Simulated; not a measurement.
The numbers below are computed, except where a source is named.
Fr+, 86 electrons, occupied as [Rn] (the NIST ground configuration).

Level of theory: Dirac Kohn-Sham, LDA (Slater exchange, Perdew-Wang correlation), spin-unpolarised, spherical densities, point nucleus; speed of light set to 171.295 atomic units (1.25 times the physical value, a model run) (a radial shooting solver on a logarithmic mesh with Libxc functionals).

Energy parts (eV):
part                       energy
total                  -640815.01
kinetic                 708082.25
electron-nucleus      -1584113.18
Hartree                 246284.80
exchange-correlation    -11068.88

Orbitals (lengths in bohr, moments of r in powers of bohr; r(90%) holds 90 % of the orbital's charge):
orbital	occ.	eigenvalue (eV)	r(90%)	small-component weight
1s1/2	2	-96196.30	0.0287	6.83e-02
2s1/2	2	-17129.63	0.103	1.57e-02
2p1/2	2	-16511.65	0.0901	1.57e-02
2p3/2	4	-14853.15	0.0978	1.44e-02
3s1/2	2	-4223.061	0.247	5.34e-03
3p1/2	2	-3934.760	0.239	5.32e-03
3p3/2	4	-3560.972	0.254	4.93e-03
3d3/2	4	-3064.605	0.228	4.87e-03
3d5/2	6	-2977.380	0.232	4.76e-03
4s1/2	2	-1018.287	0.525	1.88e-03
4p1/2	2	-889.7927	0.531	1.82e-03
4p3/2	4	-795.6820	0.562	1.67e-03
4d3/2	4	-575.6102	0.576	1.54e-03
4d5/2	6	-555.9477	0.586	1.50e-03
4f5/2	6	-262.6944	0.614	1.28e-03
4f7/2	8	-257.6908	0.619	1.27e-03
5s1/2	2	-207.2084	1.11	5.58e-04
5p1/2	2	-160.0913	1.18	5.04e-04
5p3/2	4	-139.7639	1.25	4.55e-04
5d3/2	4	-67.1094	1.50	3.37e-04
5d5/2	6	-63.9024	1.53	3.25e-04
6s1/2	2	-31.1522	2.65	1.14e-04
6p1/2	2	-19.4607	3.12	8.36e-05
6p3/2	4	-16.7991	3.37	7.16e-05

The highest occupied level is 6p3/2 at -16.799 eV. The density falls to 0.001 e/bohr^3 at r = 4.23 bohr.

The run behind this took 0.24 s of wall time on one thread (processor not recorded).
